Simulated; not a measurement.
`CC[O][Al]([F])[F]` + `[NH2][Al]([F])[Br]` → `C[NH][Al]([F])[Br]` + `C[O][Al]([F])[F]`  (substitution at a C–C bond)

Program: an electronic-structure code. Geometries: PBE0-D4/def2-TZVP. ΔE: electronic, gas phase. CCSD(T)/CBS is the MP2 limit (def2-TZVPP, def2-QZVPP) plus CCSD(T) − MP2 in def2-TZVPP, frozen cores. Functionals use def2-TZVPP. B3LYP here is the variant with VWN-RPA as its local correlation; programs differ in this. HSE06 is defined as in plane-wave codes. For Br outer-core shells are correlated without core-valence functions, which leaves a few kJ/mol of doubt a bond. Scalar relativity is left out up to krypton. Each species was taken in one conformer, which may not be the lowest.

| level | ΔE (kcal/mol) |
| --- | --- |
| LDA (SPW92) | 13.9 |
| PBE-D4 | 12.8 |
| B3LYP-D4 | 12.7 |
| HSE06-D4 | 13.1 |
| BHLYP-D4 | 13.0 |
| revPBE | 11.9 |
| HSE06 | 12.9 |
| LC-ωPBE | 13.3 |

(1) What does CCSD(T)/CBS give? (An estimate is asked.)

Largest T1 diagnostic among the species: 0.012.

Results:

(1) The program gave: +13.7 kcal/mol. The listed levels differ from it by 0.2, -0.9, -1.0, -0.6, -0.7, -1.8, -0.8, -0.4 kcal/mol.

Leaving LDA and LC-ωPBE aside and taking each functional with its dispersion term where it has one, the values, not all of them listed here, spread over 1.7 kcal/mol, from BLYP-D4 to B97M-V. LDA lies +1.4 kcal/mol from PBE without D4. At CCSD(T), def2-SVP lies −1.7 kcal/mol from the extrapolated value and def2-TZVPP −0.6 kcal/mol.

CCSD(T)/CBS has its own doubt, a few kJ/mol and more with outer-core shells, so smaller differences from it don't rank the levels.

Wall times of runs on species here (6 to 11 atoms): BLYP-D4/def2-TZVPP single point (4 runs), 1.8 to 2.1 s each; BHLYP-D4/def2-TZVPP single point (4 runs), 2.7 to 3.8 s each; B97M-V/def2-TZVPP single point (4 runs), 6.5 to 8.5 s each; PBE0-D4/def2-TZVP vibrational analysis (4 runs), 84 s to 3 min each. They ran on 2 to 4 threads of Arm Neoverse V2 or virtual AMD Turin (where recorded). Some hosts were shared, so the times are rough. The program was a development build.
